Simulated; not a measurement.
Computed with an electronic-structure code on PBE0-D4/def2-TZVP structures; ΔE is electronic, products minus reactants. CCSD(T)/CBS is the MP2 limit (def2-TZVPP, def2-QZVPP) plus CCSD(T) − MP2 in def2-TZVPP, frozen cores. This one scheme is used for every species. For Ge outer-core shells are correlated without core-valence functions, which leaves a few kJ/mol of doubt a bond. Scalar relativity is left out up to krypton. One conformer a species, not always the lowest.

Reaction (ligand exchange at a Ge–C bond): `C=C[CH2][GeH]([F])[F]` + CH₃SH → `C[S][GeH]([F])[F]` + `C=CC`

```json
{"species": "`C=C[CH2][GeH]([F])[F]`", "HF/def2-QZVPP energy (Eh)": "-2391.60357"}
{"species": "CH₃SH", "HF/def2-QZVPP energy (Eh)": "-437.76589"}
{"species": "`C[S][GeH]([F])[F]`", "HF/def2-QZVPP energy (Eh)": "-2712.26348"}
{"species": "`C=CC`", "HF/def2-QZVPP energy (Eh)": "-117.12546"}
```

Task: Work out ΔE.

Result: ΔE = (-2712.26348) + (-117.12546) − (-2391.60357) − (-437.76589) = -0.01948 Eh = -12.2 kcal/mol. CCSD(T)/CBS gives -10.9 kcal/mol.

Largest T1 diagnostic among the species: 0.012.

Leaving LDA and LC-ωPBE aside and taking each functional with its dispersion term where it has one, the values, not all of them listed here, spread over 1.7 kcal/mol, from B97M-V to CAM-B3LYP-D4. LDA lies +0.9 kcal/mol from PBE without D4. In def2-TZVPP, CCSD(T) changes the Hartree–Fock value by +1.4 kcal/mol (the triples alone add −0.2 kcal/mol) and MP2 changes it by +1.1 kcal/mol.

Wall-clock times of runs on species here (6 to 12 atoms): LC-wPBE/def2-TZVPP single point (2 runs), 0.4 to 2.7 s each on 3 to 4 threads, plus one NVIDIA H100 GPU for one of the runs; PBE0-D4/def2-TZVP vibrational analysis (4 runs), 7.5 s to 2.4 min each on 2 to 4 threads, plus one NVIDIA H100 GPU for one of the runs. The processor was Intel Xeon 6975P-C (where recorded). Some hosts and some GPUs were shared, and the program was a development build.
